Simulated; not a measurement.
C2H6OSSi can be A, `[SiH3]C1(S)CO1`, or B, `OC1(S)C[SiH2]1`.

Program: an electronic-structure code. Geometries: PBE0-D4/def2-TZVP. ΔE: electronic, gas phase. CCSD(T)/CBS adds triple-zeta CCSD(T) − MP2 to the extrapolated MP2 energy (def2 sets, frozen cores). Functionals use def2-TZVPP. B3LYP here is the variant with VWN-RPA as its local correlation; programs differ in this. One conformer a species, not always the lowest.

Task: Which isomer does CCSD(T)/CBS put lower? Give the gap. (Estimate.)

Result: the program gave: B, by 21.8 kJ/mol.

Task: Give E(B) − E(A) in kJ/mol with ωB97M-V, PBE-D4, CCSD/def2-TZVPP, B3LYP-D4, B3LYP, HF/def2-TZVPP, r2SCAN-D4. (Estimate.)

Result: Computed: ωB97M-V -22.3, PBE-D4 -22.1, CCSD/def2-TZVPP -15.7, B3LYP-D4 -17.1, B3LYP -16.0, HF/def2-TZVPP -3.1, r2SCAN-D4 -21.4. None reverses the order clearly.

Task: Does the order hold for the free energy at 298.15 K (harmonic terms from PBE0-D4)? (Best estimate.)

Result: the program gave: Yes: G(B) − G(A) = -12.6 kJ/mol, for one conformer each.

Largest T1 diagnostic: 0.013.

At CCSD(T), def2-SVP lies +11.2 kJ/mol from the extrapolated value and def2-TZVPP +5.4 kJ/mol. In def2-TZVPP, CCSD(T) changes the Hartree–Fock value by −13.3 kJ/mol (the triples alone add −0.7 kJ/mol) and MP2 changes it by −16.8 kJ/mol.

Wall times of runs on species here (11 atoms): PBE-D4/def2-TZVPP single point (2 runs), 2.8 to 3 s each; B3LYP-D4/def2-TZVPP single point (2 runs), 5.5 to 6 s each; wB97M-V/def2-TZVPP single point (2 runs), 13 to 14 s each; PBE0-D4/def2-TZVP vibrational analysis (2 runs), 2.9 to 3.1 min each. They ran on 4 threads of Arm Neoverse V2 (where recorded). Some hosts were shared, and the program was a development build.
